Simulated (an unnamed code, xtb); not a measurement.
## Ranking isomers of C2HOSn+

3 gas-phase structures of C2HOSn+, found in a search over its isomers (lower ones may exist). Each was relaxed with GFN2-xTB:

A. a singlet given by its coordinates
B. `C#C[O+]=[Sn]`, a singlet
C. a singlet given by its coordinates

A (Å):

```yaml
atoms:
  - { symbol: C, position_ang: [-1.0466, -0.3582, -0.7301] }
  - { symbol: C, position_ang: [-0.5102, -1.1798, -1.6285] }
  - { symbol: O, position_ang: [-1.5122, 0.3066, 0.0675] }
  - { symbol: Sn, position_ang: [-0.1837, -3.3451, -1.5507] }
  - { symbol: H, position_ang: [-0.1742, -0.6993, -2.5681] }
```

Close contacts (Å): C1–C2 1.33, C1–O3 1.14, C2–Sn4 2.19, C2–H5 1.11.

C (Å):

```xyz
5

C     0.1093    0.1238   -0.4791
C     0.7482   -0.4444    0.4264
O    -0.5959    0.7171   -1.3187
Sn    1.7391   -1.3706    2.0697
H    -0.3050    0.7353   -2.2454
```

Close contacts (Å): C1–C2 1.25, C1–O3 1.25, C2–Sn4 2.13, O3–H5 0.97.

Q: Estimate their order in r2SCAN-D4/def2-SVP energy at these geometries, lowest first.

A: Calculated order at r2SCAN-D4/def2-SVP: A (0.000), C (1.232), B (1.315) eV.

Energies above the lowest of each column, in eV; the last columns are at PBE0-D3(BJ)/def2-SVP geometries:

```tsv
structure	GFN2-xTB	HF/STO-3G	r2SCAN-D4/def2-SVP	PBE0-D3(BJ)/def2-SVP	CCSD(T)/def2-TZVPP
A	0.000	0.000	0.000	0.000	0.000
C	0.563	0.882	1.232	1.224	1.145
B	0.381	0.412	1.315	1.391	1.347
```

Every level run on A puts it lowest or level with the lowest. Large T1 diagnostics make some coupled-cluster values less sure. Atoms past krypton carry core potentials in the def2 sets, without spin–orbit terms.

Programs: unnamed code, xtb 6.7.1.

Wall-clock times with 5 atoms in the input: unnamed code (15 runs), 1.3 s to 2.2 min each. They ran on one thread of Intel Xeon at 2.5 GHz (Skylake/Cascade Lake). Each time covers all that its run computed. The hosts were shared with other jobs. The unnamed code was a development build.
